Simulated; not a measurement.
## Molecular dynamics of H$_{6}$InNSiSn

The input (input.yaml):

```yaml
crystal:
  periodic: [false, false, false]
  atoms:
    - { symbol: Sn, position_ang: [-1.001174, 1.280063, 0.512226] }
    - { symbol: "N", position_ang: [-0.174383, -0.269795, -0.606495] }
    - { symbol: Si, position_ang: [0.979912, -1.555297, 0.22438] }
    - { symbol: In, position_ang: [0.800398, -0.088269, -2.587242] }
    - { symbol: H, position_ang: [-2.09554, 2.113465, -0.535231] }
    - { symbol: H, position_ang: [-1.836378, 0.570278, 1.853387] }
    - { symbol: H, position_ang: [0.243473, 2.347991, 1.07597] }
    - { symbol: H, position_ang: [-0.59434, -1.505856, 0.07086] }
    - { symbol: H, position_ang: [2.071248, -0.873102, 1.045124] }
    - { symbol: H, position_ang: [1.689784, -2.070581, -1.049979] }
basis:
  gaussian: { orbitals: def2-SVP }
hamiltonian:
  xc: pbe
  dispersion: d4
md:
  timestep: 0.5
  n_steps: 200
  ensemble: nve
  temperature: 100.0
  initial_velocities: maxwell_boltzmann
  seed: 6415
```

Run as:

```bash
$ dft run input.yaml --threads 2 --pin off --max-ram 3072MiB --backend cpu --events-out ev --progress --plain --runs-dir out
```

It starts at the highest image of a converged band. Of that band: Neighbouring images differ by up to 2.4 eV, so the band resolves the path poorly. A vibrational analysis at the climbing image gives one clearly imaginary mode, 1423i cm⁻¹: a first-order saddle point.

Output, in part (step lines, the closing report, with atoms numbered from 0):

```
md step     0: t =     0.00 fs  T =   100.0 K  F+E_penalty+E_count = -20458.84850584 eV  E_kin = 0.103408 eV  conserved = -20458.74509784 eV  (29 SCF iters)
md step     1: t =     0.50 fs  T =    98.8 K  F+E_penalty+E_count = -20458.84723404 eV  E_kin = 0.102145 eV  conserved = -20458.74508948 eV  (31 SCF iters)
md step     2: t =     1.00 fs  T =    95.5 K  F+E_penalty+E_count = -20458.84381623 eV  E_kin = 0.098748 eV  conserved = -20458.74506868 eV  (31 SCF iters)
md step     3: t =     1.50 fs  T =    90.5 K  F+E_penalty+E_count = -20458.83858181 eV  E_kin = 0.093544 eV  conserved = -20458.74503773 eV  (31 SCF iters)
md step     4: t =     2.00 fs  T =    84.2 K  F+E_penalty+E_count = -20458.83201990 eV  E_kin = 0.087020 eV  conserved = -20458.74500018 eV  (31 SCF iters)
md step     5: t =     2.50 fs  T =    77.1 K  F+E_penalty+E_count = -20458.82472207 eV  E_kin = 0.079761 eV  conserved = -20458.74496061 eV  (31 SCF iters)
md step     6: t =     3.00 fs  T =    70.0 K  F+E_penalty+E_count = -20458.81731480 eV  E_kin = 0.072391 eV  conserved = -20458.74492336 eV  (31 SCF iters)
md step     7: t =     3.50 fs  T =    63.3 K  F+E_penalty+E_count = -20458.81039103 eV  E_kin = 0.065499 eV  conserved = -20458.74489210 eV  (31 SCF iters)
[... lines left out ...]
Total energy: -20459.35621993 eV, -751.8674732327 hartree
Atom 0 at    -0.971967     1.246571     0.463342 Å, force     0.649945    -0.520323    -0.227999 eV/Å
Atom 1 at     0.232440    -0.151002    -0.522850 Å, force    -1.234710    -1.382990    -0.116119 eV/Å
Atom 2 at     0.832514    -1.656130     0.466888 Å, force     1.944389     3.944083    -3.076745 eV/Å
Atom 3 at     0.750401    -0.033775    -2.614768 Å, force    -0.076892    -0.116144     0.298710 eV/Å
Atom 4 at    -1.652276     2.197830    -0.833781 Å, force    -0.014877     0.027396     0.292536 eV/Å
Atom 5 at    -2.143595     0.364065     1.420098 Å, force     0.038464     0.301913    -0.076394 eV/Å
Atom 6 at     0.252464     2.065322     1.423795 Å, force    -0.463685     0.107542     0.012179 eV/Å
Atom 7 at     0.088228    -2.788239     1.006381 Å, force    -0.442543    -0.543996     0.403118 eV/Å
Atom 8 at     1.622310    -0.488067     0.967846 Å, force     0.354654    -0.707303     2.090976 eV/Å
Atom 9 at     2.020117    -1.872988    -0.550933 Å, force    -0.754745    -1.110178     0.399738 eV/Å
Dipole moment:    -0.190016    -0.074134    -0.006318 e Å
```

The steps, from the saved trajectory:

```json
{"time (fs)": "0.0", "T (K)": "100", "potential energy less start (eV)": "0.000", "conserved less start (meV/atom)": "0.00"}
{"time (fs)": "3.0", "T (K)": "70", "potential energy less start (eV)": "0.031", "conserved less start (meV/atom)": "0.02"}
{"time (fs)": "6.0", "T (K)": "48", "potential energy less start (eV)": "0.054", "conserved less start (meV/atom)": "0.02"}
{"time (fs)": "9.0", "T (K)": "52", "potential energy less start (eV)": "0.050", "conserved less start (meV/atom)": "0.01"}
{"time (fs)": "12.0", "T (K)": "35", "potential energy less start (eV)": "0.068", "conserved less start (meV/atom)": "0.02"}
{"time (fs)": "15.0", "T (K)": "70", "potential energy less start (eV)": "0.032", "conserved less start (meV/atom)": "0.03"}
{"time (fs)": "18.0", "T (K)": "206", "potential energy less start (eV)": "-0.109", "conserved less start (meV/atom)": "0.04"}
{"time (fs)": "21.0", "T (K)": "534", "potential energy less start (eV)": "-0.448", "conserved less start (meV/atom)": "0.09"}
{"time (fs)": "24.0", "T (K)": "1268", "potential energy less start (eV)": "-1.209", "conserved less start (meV/atom)": "-0.04"}
{"time (fs)": "27.0", "T (K)": "1913", "potential energy less start (eV)": "-1.877", "conserved less start (meV/atom)": "-0.22"}
{"time (fs)": "30.0", "T (K)": "1829", "potential energy less start (eV)": "-1.790", "conserved less start (meV/atom)": "-0.14"}
{"time (fs)": "33.0", "T (K)": "1350", "potential energy less start (eV)": "-1.293", "conserved less start (meV/atom)": "-0.04"}
{"time (fs)": "36.0", "T (K)": "932", "potential energy less start (eV)": "-0.860", "conserved less start (meV/atom)": "-0.01"}
{"time (fs)": "39.0", "T (K)": "801", "potential energy less start (eV)": "-0.724", "conserved less start (meV/atom)": "0.02"}
{"time (fs)": "42.0", "T (K)": "986", "potential energy less start (eV)": "-0.917", "conserved less start (meV/atom)": "-0.17"}
{"time (fs)": "45.0", "T (K)": "1047", "potential energy less start (eV)": "-0.978", "conserved less start (meV/atom)": "0.05"}
{"time (fs)": "48.0", "T (K)": "1377", "potential energy less start (eV)": "-1.324", "conserved less start (meV/atom)": "-0.31"}
{"time (fs)": "51.0", "T (K)": "1013", "potential energy less start (eV)": "-0.945", "conserved less start (meV/atom)": "-0.03"}
{"time (fs)": "54.0", "T (K)": "771", "potential energy less start (eV)": "-0.694", "conserved less start (meV/atom)": "0.02"}
{"time (fs)": "57.0", "T (K)": "1102", "potential energy less start (eV)": "-1.037", "conserved less start (meV/atom)": "0.01"}
{"time (fs)": "60.0", "T (K)": "1793", "potential energy less start (eV)": "-1.754", "conserved less start (meV/atom)": "-0.38"}
{"time (fs)": "63.0", "T (K)": "1488", "potential energy less start (eV)": "-1.434", "conserved less start (meV/atom)": "0.08"}
{"time (fs)": "66.0", "T (K)": "1509", "potential energy less start (eV)": "-1.460", "conserved less start (meV/atom)": "-0.29"}
{"time (fs)": "69.0", "T (K)": "1195", "potential energy less start (eV)": "-1.133", "conserved less start (meV/atom)": "-0.06"}
{"time (fs)": "72.0", "T (K)": "866", "potential energy less start (eV)": "-0.793", "conserved less start (meV/atom)": "-0.08"}
{"time (fs)": "75.0", "T (K)": "671", "potential energy less start (eV)": "-0.591", "conserved less start (meV/atom)": "0.02"}
{"time (fs)": "78.0", "T (K)": "914", "potential energy less start (eV)": "-0.844", "conserved less start (meV/atom)": "-0.16"}
{"time (fs)": "81.0", "T (K)": "1100", "potential energy less start (eV)": "-1.034", "conserved less start (meV/atom)": "0.02"}
{"time (fs)": "84.0", "T (K)": "1556", "potential energy less start (eV)": "-1.508", "conserved less start (meV/atom)": "-0.18"}
{"time (fs)": "87.0", "T (K)": "1761", "potential energy less start (eV)": "-1.719", "conserved less start (meV/atom)": "-0.11"}
{"time (fs)": "90.0", "T (K)": "1772", "potential energy less start (eV)": "-1.731", "conserved less start (meV/atom)": "-0.15"}
{"time (fs)": "93.0", "T (K)": "1423", "potential energy less start (eV)": "-1.370", "conserved less start (meV/atom)": "-0.15"}
{"time (fs)": "96.0", "T (K)": "683", "potential energy less start (eV)": "-0.602", "conserved less start (meV/atom)": "0.01"}
{"time (fs)": "99.0", "T (K)": "478", "potential energy less start (eV)": "-0.391", "conserved less start (meV/atom)": "-0.01"}
```

The run went to its last step. The conserved energy stayed within 0.44 meV per atom of its start (net change -0.098 meV per atom), so the integration is sound. The kinetic energy rose, since the run started high on the potential surface and went downhill. A run of 0.1 ps of so small a system gives no equilibrium averages. The orbitals stay closed-shell, which can raise the energy where a bond breaks towards radicals; this wasn't checked here.

Between its relaxed ends the band would form N2–H8, Si3–In4 and break Si3–H8. These pairs go: N2–H8 1.47 → 3.05 Å, Si3–In4 3.18 → 3.48 Å, Si3–H8 1.58 → 1.46 Å. In the last frame they stand as before the step (other bonds may differ from the relaxed reactants and products). These pairs come and go: their bonding changes 8 times, last at 74 of 100 fs, so the outcome isn't settled. It ends as one piece, H6InNSiSn. Pairs count as bonded within 1.25 times the sum of covalent radii (0.12 Å more for H–H).

Last frame:

```xyz
10
Properties=species:S:1:pos:R:3
Sn -0.972 1.247 0.463
N 0.232 -0.151 -0.523
Si 0.833 -1.656 0.467
In 0.750 -0.034 -2.615
H -1.652 2.198 -0.834
H -2.144 0.364 1.420
H 0.253 2.065 1.424
H 0.088 -2.788 1.006
H 1.622 -0.488 0.968
H 2.020 -1.873 -0.551
```

Run time: 11 min on 2 threads of Intel(R) Xeon(R) Platinum 8259CL CPU @ 2.50GHz (Skylake/Cascade Lake) (shared host), peak memory 0.2 GiB.
